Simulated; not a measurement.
Reactions of CH7NOSi2 (`N[Si]1(O)C[SiH2]1`).

Program: an electronic-structure code. Geometries: PBE0-D4/def2-TZVP. ΔE: electronic, gas phase. CCSD(T)/CBS is the MP2 limit (def2-TZVPP, def2-QZVPP) plus CCSD(T) − MP2 in def2-TZVPP, frozen cores. This one scheme is used for every species. Functionals use def2-TZVPP. Each species was taken in one conformer, which may not be the lowest.

```csv
reaction,ωB97X-V (kJ/mol),CCSD/CBS(def2) (kJ/mol),MP2/CBS(def2) (kJ/mol),CCSD(T)/CBS(def2) (kJ/mol)
`N[Si]1(O)C[SiH2]1` + H–F → `O[Si]1(F)C[SiH2]1` + NH₃,-82,-79,-73,-76
`N[Si]1(O)C[SiH2]1` + H₂ → `N[SiH]1C[SiH2]1` + H₂O,78,75,84,78
`N[Si]1(O)C[SiH2]1` → `N[C@H]1O[Si@@H]1[SiH3]`,189,205,214,202
`N[Si]1(O)C[SiH2]1` → `C=N[SiH2][SiH2]O`,60,60,76,62
`N[Si]1(O)C[SiH2]1` → `N=C([SiH3])O[SiH3]`,96,106,120,106
```

Largest T1 diagnostic: 0.015, for `N[C@H]1O[Si@@H]1[SiH3]`.

Wall-clock times of runs on species here: CCSD(T)/def2-TZVPP single point (10 runs), 0.1 s to 3.5 min each. They ran on 2 to 4 threads of various AMD EPYC, Arm Neoverse and Intel Xeon processors (where recorded). Some shared hosts; development build.
